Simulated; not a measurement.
[Ni(NCS)(NH3)5]+ (CH15N6NiS⁺). Total charge 1; triplet. Geometry PBE-D4/def2-SVP; atoms count from 1.

| atom | x (Å) | y (Å) | z (Å) |
| --- | --- | --- | --- |
| Ni1 | -0.109 | 0.085 | -0.067 |
| N2 | -0.368 | -1.246 | 1.524 |
| C3 | 0.584 | -1.867 | 1.944 |
| S4 | 1.917 | -2.641 | 2.421 |
| N5 | -0.012 | 1.482 | -1.690 |
| H6 | 0.469 | 1.125 | -2.529 |
| H7 | 0.474 | 2.361 | -1.458 |
| H8 | -0.944 | 1.773 | -2.020 |
| N9 | 1.970 | -0.424 | -0.294 |
| H10 | 2.237 | -0.900 | -1.169 |
| H11 | 2.218 | -1.099 | 0.462 |
| H12 | 2.650 | 0.345 | -0.202 |
| N13 | -2.203 | 0.468 | 0.325 |
| H14 | -2.513 | 1.378 | 0.696 |
| H15 | -2.260 | -0.206 | 1.109 |
| H16 | -2.929 | 0.190 | -0.352 |
| N17 | 0.402 | 1.506 | 1.459 |
| H18 | 0.149 | 0.952 | 2.293 |
| H19 | -0.101 | 2.402 | 1.539 |
| H20 | 1.398 | 1.741 | 1.583 |
| N21 | -0.673 | -1.586 | -1.286 |
| H22 | -0.941 | -2.247 | -0.538 |
| H23 | 0.061 | -2.068 | -1.825 |
| H24 | -1.480 | -1.524 | -1.924 |

(1) Estimate the Mulliken populations from the PBE0/def2-TZVP orbitals of the program.

(2) Where does the spin sit?

(3) And the Mayer bond orders between heavy atoms (over 0.3)?

Results:

(1) 
| atom | charge (e) | spin (α − β) | d electrons |
| --- | --- | --- | --- |
| Ni1 | 0.57 | 1.64 | 8.44 |
| N2 | -0.40 | 0.02 | – |
| C3 | 0.02 | 0.02 | – |
| S4 | -0.23 | 0.04 | – |
| N5 | -0.61 | 0.05 | – |
| H6 | 0.28 | 0.00 | – |
| H7 | 0.28 | 0.00 | – |
| H8 | 0.28 | 0.00 | – |
| N9 | -0.60 | 0.06 | – |
| H10 | 0.26 | 0.00 | – |
| H11 | 0.25 | 0.00 | – |
| H12 | 0.26 | 0.00 | – |
| N13 | -0.64 | 0.06 | – |
| H14 | 0.27 | 0.00 | – |
| H15 | 0.31 | 0.00 | – |
| H16 | 0.27 | 0.00 | – |
| N17 | -0.64 | 0.06 | – |
| H18 | 0.30 | 0.00 | – |
| H19 | 0.27 | 0.00 | – |
| H20 | 0.27 | 0.00 | – |
| N21 | -0.63 | 0.06 | – |
| H22 | 0.30 | 0.00 | – |
| H23 | 0.27 | 0.00 | – |
| H24 | 0.27 | 0.00 | – |
Mulliken values depend strongly on the basis.

(2) Summed by element: Ni 1.64, N 0.31, C 0.02, S 0.04, H -0.01, of 2 unpaired in all. Largest on single atoms: Ni1 1.64, N9 0.06, N21 0.06.

(3) Ni1–N2 0.37 (2.09 Å); Ni1–N5 0.39 (2.14 Å); Ni1–N9 0.39 (2.15 Å); Ni1–N13 0.36 (2.16 Å); Ni1–N17 0.36 (2.15 Å); Ni1–N21 0.37 (2.14 Å); N2–C3 2.27 (1.21 Å); C3–S4 1.89 (1.61 Å).
